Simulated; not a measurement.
Consider the ligand exchange at a B–Cl bond: `NB(Cl)CO` + NH₃ → `NB(N)CO` + HCl.

Calculated with an electronic-structure code (gas phase, PBE0-D4/def2-TZVP geometries, no zero-point term in ΔE). CCSD(T)/CBS is the MP2 limit (def2-TZVPP, def2-QZVPP) plus CCSD(T) − MP2 in def2-TZVPP, frozen cores. This one scheme is used for every species. Functionals use def2-TZVPP. B3LYP here is the variant with VWN-RPA as its local correlation; programs differ in this. One conformer a species, not always the lowest.

```json
{"level": "PBE0-D4", "ΔE (kJ/mol)": "8.6"}
{"level": "r2SCAN", "ΔE (kJ/mol)": "9.9"}
{"level": "B3LYP", "ΔE (kJ/mol)": "5.6"}
{"level": "SCS-MP2/def2-TZVPP", "ΔE (kJ/mol)": "9.0"}
{"level": "CCSD/def2-TZVPP", "ΔE (kJ/mol)": "5.6"}
{"level": "CCSD(T)/def2-TZVPP", "ΔE (kJ/mol)": "7.3"}
{"level": "HF/CBS(def2)", "ΔE (kJ/mol)": "5.0"}
{"level": "CCSD/CBS(def2)", "ΔE (kJ/mol)": "6.7"}
```

**Question.** What does CCSD(T)/CBS give? (Best estimate.)

**Answer.** The calculation gave: +8.4 kJ/mol. The listed levels differ from it by 0.2, 1.5, -2.8, 0.6, -2.8, -1.1, -3.4, -1.7 kJ/mol.

Largest T1 diagnostic among the species: 0.011.

CCSD(T)/CBS has its own doubt, a few kJ/mol and more with outer-core shells, so smaller differences from it don't rank the levels.

Wall-clock times of runs on species here (2 to 12 atoms): PBE0-D4/def2-TZVPP single point (4 runs), 0.2 to 3.3 s each on 2 to 4 threads; MP2/def2-QZVPP single point, 26 s on 4 threads. They ran on AMD EPYC 7R13 or Arm Neoverse V1 (where recorded). Some hosts were shared, and the program was a development build.
